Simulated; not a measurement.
Results of a calculation; reference values are marked as such.
Ionisation of Md+, [Rn] 5f13 7s1, to Md2+, [Rn] 5f13, under several functionals. Scalar-relativistic Kohn-Sham, spin-polarised, spherical densities, finite nucleus; open shells are filled with parallel spins first (spin-orbit coupling, left out, can overturn this in heavy ions); a radial shooting solver on a logarithmic mesh with Libxc functionals.

| functional | E(Md+) (hartree) | Exc (hartree) | IE (eV) | -e(HOMO) (eV) | <r> HOMO (bohr) | IE error (eV) |
|---|---|---|---|---|---|---|
| RPBE | -35609.1016 | -561.7109 | 12.838 | 9.875 | 3.457 | +0.438 |
| BP86 | -35611.3859 | -563.9376 | 13.018 | 10.203 | 3.410 | +0.618 |
| r2SCAN | -35612.4761 | -560.8799 | 12.652 | 10.128 | 3.467 | +0.252 |
| TASK exchange with Perdew-Wang LDA correlation | -35610.2674 | -556.6314 | 11.745 | 10.133 | 3.483 | -0.655 |
| MS2 meta-GGA | -35607.6905 | -558.4578 | 12.849 | 10.024 | 3.431 | +0.449 |
| B86b exchange with PBE correlation | -35610.2305 | -562.7981 | 12.975 | 10.037 | 3.434 | +0.575 |
| LDA (Slater exchange, VWN5 correlation) | -35591.2149 | -543.9924 | 13.222 | 10.293 | 3.396 | +0.822 |
| OLYP | -35619.2063 | -572.1942 | 12.650 | 9.625 | 3.462 | +0.250 |

NIST Atomic Spectra Database: 12.4 eV (semi-empirical). Closest: OLYP. The Delta-SCF values span 1.48 eV, the total energies 27.99 hartree. The highest occupied level is 7s. Open shells are spherical and high-spin; term and fine-structure splittings are not resolved. Spin-orbit splitting is averaged out at the scalar-relativistic level.

Cost: 16 timed runs behind this took 0.34 to 0.4 s of wall time each (median 0.37 s), on one thread (processor not recorded).
